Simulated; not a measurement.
Tuning the range parameter of LC-ωPBE so that −HOMO meets the ionisation energy; basis def2-SVP. System: PTCDA (C₂₄H₈O₆). Total charge 0; singlet. Geometry: PBE-D4/def2-SVP. The ionised state is a doublet.

Geometry of the singlet:

Cartesian coordinates in Å:
```
O 5.083 1.616 -3.100
C 4.203 1.990 -2.359
O 4.208 3.320 -1.947
C 3.273 3.908 -1.100
O 3.403 5.079 -0.826
C 2.184 3.037 -0.599
C 1.215 3.569 0.254
C 0.178 2.758 0.738
C 0.071 1.399 0.388
C -1.012 0.544 0.890
C -2.013 1.029 1.753
C -3.045 0.206 2.228
C -3.105 -1.136 1.849
C -2.116 -1.669 0.979
C -2.185 -3.037 0.598
C -1.217 -3.568 -0.256
C -0.179 -2.758 -0.739
C -0.071 -1.399 -0.388
C 1.013 -0.545 -0.889
C 2.014 -1.030 -1.751
C 3.047 -0.207 -2.225
C 3.106 1.135 -1.848
C 2.116 1.669 -0.979
C 1.057 0.834 -0.489
C -1.057 -0.834 0.489
C -3.274 -3.907 1.098
O -3.405 -5.078 0.824
O -4.209 -3.320 1.947
C -4.203 -1.990 2.360
O -5.082 -1.616 3.101
H 1.288 4.629 0.535
H -0.565 3.212 1.407
H -1.999 2.079 2.073
H -3.821 0.598 2.902
H -1.290 -4.628 -0.538
H 0.563 -3.212 -1.409
H 2.002 -2.080 -2.070
H 3.823 -0.599 -2.898
```

Single mean-field runs in def2-SVP are fitted with def2-universal-jkfit. At LC-ωPBE (ω = 0.30 bohr⁻¹)/def2-SVP the charge 1 doublet is spin-contaminated (final ⟨S²⟩ up to 0.88, 0.75 for a pure state).

```csv
ω (1/bohr),HOMO (eV),LUMO (eV),vertical IE (eV),HOMO + IE (eV)
0.1,-7.36,-3.40,7.91,0.55
0.2,-8.07,-2.87,8.07,0.00
0.3,-8.53,-2.65,8.23,-0.30
```

**Question.** Estimate the row for 0.15 bohr⁻¹.

**Answer.** 
```
ω (1/bohr)  HOMO (eV)  LUMO (eV)  vertical IE (eV)  HOMO + IE (eV)
      0.15      -7.76      -3.08              7.98            0.22
```

**Question.** Where does the tuning condition hold?

**Answer.** Near ω = 0.20 bohr⁻¹, by linear interpolation.

Cost: 8 timed runs behind this (inputs of 38 atoms) took 6 to 13 s of wall time each (median 7.5 s), on one NVIDIA H100 GPU, with 2 threads of AMD EPYC 7R13. Launch command: `dft run in.yaml --threads 2 --pin off --events-out ev --progress --plain --max-ram 32768MiB --backend cuda --devices 0, --max-vram 18GiB`. The hosts and some GPUs were shared, and the program was a development build.
